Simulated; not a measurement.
These are the eigenvalues of the occupied orbitals of an atom or ion with whole-number occupations (eV). Calculated with a radial shooting solver on a logarithmic mesh with Libxc functionals: scalar-relativistic Kohn-Sham, PBE, spin-unpolarised, spherical densities, finite nucleus; Fermi nuclear charge, rms radius of each element as measured or else 0.836 A^(1/3) + 0.57 fm.

orbital  eigenvalue
1s        -174142.4
2s        -34834.39
2p        -26845.46
3s        -9247.205
3p        -7103.103
3d        -5696.563
4s        -2592.842
4p        -1897.825
4d        -1362.002
4f        -849.2783
5s        -655.3469
5p        -426.9200
5d        -235.7031
6s        -122.0188
6p         -64.5715
5f         -60.3838
6d         -21.7477

Which element is it, and in what charge state? The configuration may be excited.

Answer. Z = 108, hassium, charge +2: Hs2+ in [Rn] 5f14 6d6. The list shows which subshells hold electrons but not how many an open one holds; the 1s level, -6399.6 hartree, gives Z - s = 113.1 by -(Z - s)^2/2, which with screening and relativity narrows Z to a few neighbours, and the depths of the outer levels then fix element, charge and occupations together.

Timing: the calculation behind this took 0.2 s of wall time on one thread (processor not recorded).
